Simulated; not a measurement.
Consider the isomerisation: `CC1(Cl)C[SiH2]1` → `C[C@H]1[SiH2][C@@H]1Cl`.

Calculated with an electronic-structure code (gas phase, PBE0-D4/def2-TZVP geometries, no zero-point term in ΔE). CCSD(T)/CBS is the MP2 limit (def2-TZVPP, def2-QZVPP) plus CCSD(T) − MP2 in def2-TZVPP, frozen cores. Functionals use def2-TZVPP. B3LYP here is the variant with VWN-RPA as its local correlation; programs differ in this.

```
             level  ΔE (kJ/mol)  difference from CCSD(T)/CBS
            PBE-D4          9.3                         -2.5
         r2SCAN-D4         11.2                         -0.6
           PBE0-D4          9.4                         -2.4
          B3LYP-D4          9.6                         -2.2
           ωB97X-V         10.5                         -1.3
               PBE          7.8                         -4.0
            r2SCAN         11.0                         -0.8
    MP2/def2-TZVPP         13.2                          1.4
SCS-MP2/def2-TZVPP         11.5                         -0.3
   CCSD/def2-TZVPP         10.2                         -1.6
CCSD(T)/def2-TZVPP         11.2                         -0.6
    MP2/def2-QZVPP         13.5                          1.7
SCS-MP2/def2-QZVPP         11.7                         -0.1
      HF/CBS(def2)          6.8                         -5.0
     MP2/CBS(def2)         13.8                          2.0
    CCSD/CBS(def2)         10.9                         -0.9
       CCSD(T)/CBS         11.8                            0
```

Largest T1 diagnostic among the species: 0.011.

In def2-TZVPP, CCSD(T) changes the Hartree–Fock value by +4.2 kJ/mol (the triples alone add +1.0 kJ/mol) and MP2 changes it by +6.2 kJ/mol.

CCSD(T)/CBS has its own doubt, a few kJ/mol and more with outer-core shells, so smaller differences from it don't rank the levels.

Wall times of runs on species here (12 atoms): PBE-D4/def2-TZVPP single point (2 runs), 2.5 to 3.3 s each; r2SCAN-D4/def2-TZVPP single point (2 runs), 3.9 to 7 s each; B3LYP-D4/def2-TZVPP single point (2 runs), 6.5 to 7 s each; PBE0-D4/def2-TZVP relaxation (2 runs), 28 to 41 s each; MP2/def2-QZVPP single point (2 runs), 29 to 74 s each; PBE0-D4/def2-TZVP vibrational analysis, 11 min. They ran on 4 threads of Intel Xeon Platinum 8488C (where recorded). Some hosts were shared with other jobs. The program was a development build.
